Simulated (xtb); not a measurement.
The xtb input:
```
$ xtb mol.xyz --gfn 2 --chrg -1 --json

# file mol.xyz
5

O      1.11329667    -0.00428073    -0.15043225
Si    -0.40739510     0.00156647     0.05504854
H     -1.09537136     1.34344815    -0.09927575
H     -0.89761417    -0.45334084     1.41538614
H     -1.20985646    -0.87779208    -0.88333201
```

**Question.** Give the HOMO-LUMO gap at the level GFN2-xTB in xtb.

**Answer.** 7.53 eV

**Question.** Give the partial charges in atom order at the level GFN2-xTB.

**Answer.** O1 -0.60, Si2 0.43, H3 -0.28, H4 -0.28, H5 -0.28
